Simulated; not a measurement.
Reaction (redistribution): `CC(=N)BO` + `N[SiH]([SiH3])Cl` → `N[SiH](Cl)BO` + `CC(=N)[SiH3]`

Gas-phase electronic energies from the program, PBE0-D4/def2-TZVP geometries. CCSD(T)/CBS adds triple-zeta CCSD(T) − MP2 to the extrapolated MP2 energy (def2 sets, frozen cores). DFT in def2-TZVPP. B3LYP here is the variant with VWN-RPA as its local correlation; programs differ in this. Each species was taken in one conformer, which may not be the lowest.

`CC(=N)BO`:

Cartesian coordinates in Å:
```
C -0.608 -1.164 0.275
C 0.032 -0.102 -0.570
N 0.178 -0.173 -1.837
B 0.581 1.214 0.107
O 0.441 1.333 1.447
H 0.091 -1.517 1.038
H -1.466 -0.754 0.816
H -0.939 -2.013 -0.328
H -0.203 -1.053 -2.199
H 1.100 2.074 -0.545
H 0.794 2.155 1.795
```

`N[SiH]([SiH3])Cl`:

Z-matrix (Å, degrees):
```
Si
Si 1 2.336
Cl 1 2.083 2 106.1
N 1 1.706 2 109.4 3 124.1
H 1 1.482 2 114.7 3 -115.5
H 2 1.488 1 110.7 3 169.6
H 2 1.486 1 110.2 3 48.5
H 2 1.489 1 108.8 3 -71.0
H 4 1.008 1 120.5 2 -47.4
H 4 1.008 1 120.3 2 166.6
```

`N[SiH](Cl)BO`:

Z-matrix (Å, degrees):
```
Si
Cl 1 2.096
B 1 2.021 2 103.4
N 1 1.704 2 114.7 3 120.1
H 1 1.483 2 103.9 3 -122.5
O 3 1.352 1 117.0 2 104.0
H 3 1.204 1 123.1 2 -73.4
H 4 1.008 1 119.4 2 -79.4
H 4 1.007 1 121.8 2 68.4
H 6 0.962 3 114.0 1 -176.9
```

`CC(=N)[SiH3]`:

```xyz
11

C    -0.058   -0.862    1.279
C    -0.277    0.299    0.358
N    -0.922    1.308    0.787
Si    0.426    0.195   -1.405
H    -0.489   -1.775    0.856
H    -0.512   -0.662    2.250
H     1.013   -1.052    1.410
H    -1.006    2.031    0.071
H     0.073    1.454   -2.112
H    -0.150   -0.971   -2.127
H     1.904    0.032   -1.367
```

```tsv
level	ΔE (eV)
B3LYP	0.40
MP2/def2-TZVPP	0.40
```

Q: What does CCSD(T)/CBS give? (An estimate is asked.)

A: Computed: +0.41 eV. The listed levels differ from it by -0.01, -0.01 eV.

Largest T1 diagnostic among the species: 0.013.

CCSD(T)/CBS has its own doubt, a few kJ/mol and more with outer-core shells, so smaller differences from it don't rank the levels.

Wall-clock times of runs on species here (10 to 11 atoms): PBE0-D4/def2-TZVPP single point (4 runs), 2.1 to 5.5 s each on 2 to 4 threads; PBE0-D4/def2-TZVP relaxation (4 runs), 22 to 60 s each on 2 to 4 threads; CCSD(T)/def2-TZVPP single point (4 runs), 1.9 to 7.9 min each on 2 to 4 threads; PBE0-D4/def2-TZVP vibrational analysis (2 runs), 3.3 to 3.4 min each on 2 threads. The processor was Arm Neoverse V1 (where recorded). Some hosts were shared with other jobs. The program was a development build.
